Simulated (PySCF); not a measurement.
Geometry (Å), atoms numbered from 1 in this order:
```xyz
32

Ru   -0.0280    0.0001    0.1189
C    -0.9632    0.6850    1.9452
C    -2.1724    1.5520    2.0634
C    -0.9290   -0.7515    1.9573
C     0.4278   -1.1871    1.9659
C     1.2576   -0.0304    1.9517
C     0.4096    1.1154    1.9350
H    -2.0108    2.5202    1.5690
H    -2.4238    1.7464    3.1199
H    -3.0429    1.0773    1.5894
H    -1.8059   -1.3987    1.9667
H     0.7686   -2.2215    1.9707
H     2.3467   -0.0212    1.9512
H     0.7403    2.1540    1.9313
C    -1.5304   -0.6596   -1.2519
C    -0.3043   -1.3524   -1.5193
C    -0.2280   -2.8523   -1.4231
C     0.9079   -0.6263   -1.7417
C     1.0941    0.7763   -1.5316
C     2.5018    1.3013   -1.4452
C    -0.0264    1.6294   -1.2638
H    -2.3397   -1.2922   -0.8680
H    -0.4942   -3.3112   -2.3903
H     0.7772   -3.2006   -1.1436
H    -0.9443   -3.2269   -0.6774
H     1.8198   -1.2256   -1.8352
H     2.8121    1.7243   -2.4155
H     3.2215    0.5179   -1.1663
H     2.5650    2.1102   -0.7028
H     0.2368    2.6250   -0.8867
H    -1.8895    0.1313   -1.9121
H    -0.8981    1.6434   -1.9197
```

Geometry: PBE0-D3(BJ)/def2-SVP; GIAO shifts from PySCF 2.14, gas phase, scalar relativity only through the core potential, averaged over equivalent atoms.

At PBE0/pcSseg-1 (def2-TZVP on Ru) (351 basis functions):
```csv
atoms,δ (ppm)
C18,99.1
C16/C19,95.3
C2,91.6
C4/C7,85.3
C5/C6,85.0
C15/C21,49.5
C17/C20,30.0
C3,17.8
H26,4.72
H12/H13,3.99
H11/H14,3.99
H8/H9/H10,2.31
H23/H24/H25/H27/H28/H29,1.74
H22/H30/H31/H32,1.01
```

Scale: ¹³C (184.41 ppm) and ¹H (31.27 ppm) vs TMS (reference shieldings calculated alike).

**Question.** What do these become at wB97X-D/pcSseg-1 (def2-TZVP on Ru)?

**Answer.** 
```json
{"atoms": "C18", "δ at wB97X-D/pcSseg-1 (def2-TZVP on Ru)": "99.0", "change": "-0.1"}
{"atoms": "C16/C19", "δ at wB97X-D/pcSseg-1 (def2-TZVP on Ru)": "95.9", "change": "+0.6"}
{"atoms": "C2", "δ at wB97X-D/pcSseg-1 (def2-TZVP on Ru)": "91.5", "change": "-0.1"}
{"atoms": "C4/C7", "δ at wB97X-D/pcSseg-1 (def2-TZVP on Ru)": "85.5", "change": "+0.2"}
{"atoms": "C5/C6", "δ at wB97X-D/pcSseg-1 (def2-TZVP on Ru)": "84.5", "change": "-0.5"}
{"atoms": "C15/C21", "δ at wB97X-D/pcSseg-1 (def2-TZVP on Ru)": "47.6", "change": "-1.9"}
{"atoms": "C17/C20", "δ at wB97X-D/pcSseg-1 (def2-TZVP on Ru)": "30.0", "change": "+0.0"}
{"atoms": "C3", "δ at wB97X-D/pcSseg-1 (def2-TZVP on Ru)": "17.8", "change": "+0.0"}
{"atoms": "H26", "δ at wB97X-D/pcSseg-1 (def2-TZVP on Ru)": "4.68", "change": "-0.04"}
{"atoms": "H12/H13", "δ at wB97X-D/pcSseg-1 (def2-TZVP on Ru)": "3.93", "change": "-0.06"}
{"atoms": "H11/H14", "δ at wB97X-D/pcSseg-1 (def2-TZVP on Ru)": "4.00", "change": "+0.01"}
{"atoms": "H8/H9/H10", "δ at wB97X-D/pcSseg-1 (def2-TZVP on Ru)": "2.28", "change": "-0.03"}
{"atoms": "H23/H24/H25/H27/H28/H29", "δ at wB97X-D/pcSseg-1 (def2-TZVP on Ru)": "1.72", "change": "-0.02"}
{"atoms": "H22/H30/H31/H32", "δ at wB97X-D/pcSseg-1 (def2-TZVP on Ru)": "0.90", "change": "-0.11"}
```

Scale: ¹³C (σref 184.54) and ¹H (σref 31.38) vs TMS (reference shieldings calculated alike).

The largest change is at C15/C21 (carbon bonded to C, Ru, 2 H). Cost: 351 basis functions. The order of the carbon signals is the same at both levels.

Ru is described by an effective core potential, so it has no shielding of its own here; spin–orbit effects on the atoms bonded to it, which can be large, are absent, and the values of these neighbours are rough. The averaged H atoms aren't alike in the static structure (σ from 29 to 32 ppm); the average presumes fast exchange among these sites.

Wall time of the runs with 32 atoms in the input: PBE0/pcSseg-1 Ru:def2-TZVP NMR shielding, 84 s; wB97X-D/pcSseg-1 Ru:def2-TZVP NMR shielding, 96 s. They ran on 2 threads of AMD EPYC 9R45. Each time covers all that its run computed. The hosts were shared with other jobs, which can slow a run.
